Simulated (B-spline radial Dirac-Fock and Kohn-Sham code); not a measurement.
X-ray scattering factor of Np⁶⁹⁺

System: neptunium as Np⁶⁹⁺ in the configuration [Ar] 3d6.

Level of theory: Dirac-Fock orbitals of the configuration average with a finite nucleus; a radial finite-basis atomic code. f₀ is the Fourier transform of the spherical electron density, S the Waller-Hartree incoherent function, and s = sin θ/λ. The electron scattering factor follows from the Mott-Bethe formula f_e = 0.023934 Å⁻¹·(Z − f₀)/s².

| s (Å⁻¹) | f₀ | S | f_e (Å) |
| --- | --- | --- | --- |
| 0 | 24.000 | 0.000 | – |
| 0.05 | 23.994 | 0.006 | 660.636 |
| 0.1 | 23.976 | 0.022 | 165.202 |
| 0.15 | 23.946 | 0.050 | 73.455 |
| 0.2 | 23.904 | 0.088 | 41.344 |
| 0.25 | 23.850 | 0.137 | 26.481 |
| 0.3 | 23.784 | 0.197 | 18.407 |
| 0.35 | 23.706 | 0.268 | 13.539 |
| 0.4 | 23.618 | 0.349 | 10.379 |
| 0.45 | 23.517 | 0.439 | 8.212 |
| 0.5 | 23.406 | 0.540 | 6.663 |
| 0.6 | 23.151 | 0.770 | 4.644 |
| 0.7 | 22.855 | 1.035 | 3.426 |
| 0.8 | 22.521 | 1.333 | 2.636 |
| 0.9 | 22.150 | 1.661 | 2.093 |
| 1 | 21.745 | 2.016 | 1.705 |
| 1.1 | 21.311 | 2.394 | 1.418 |
| 1.2 | 20.849 | 2.792 | 1.199 |
| 1.4 | 19.858 | 3.635 | 0.893 |
| 1.6 | 18.800 | 4.519 | 0.694 |
| 1.8 | 17.702 | 5.422 | 0.556 |
| 2 | 16.589 | 6.322 | 0.457 |
| 2.5 | 13.889 | 8.470 | 0.303 |
| 3 | 11.509 | 10.372 | 0.217 |
| 3.5 | 9.584 | 11.993 | 0.163 |
| 4 | 8.124 | 13.357 | 0.127 |
| 5 | 6.314 | 15.486 | 0.083 |
| 6 | 5.344 | 17.069 | 0.058 |

f₀ starts at the number of electrons, 24, and has fallen to half at s ≈ 2.90 Å⁻¹. The sum of ⟨r²⟩ over the electrons is 0.3280 bohr². For an ion f_e diverges as s goes to zero, because of the net charge.

Values without a named source are computed, but for edge energies of neutral atoms, which are taken from tables.
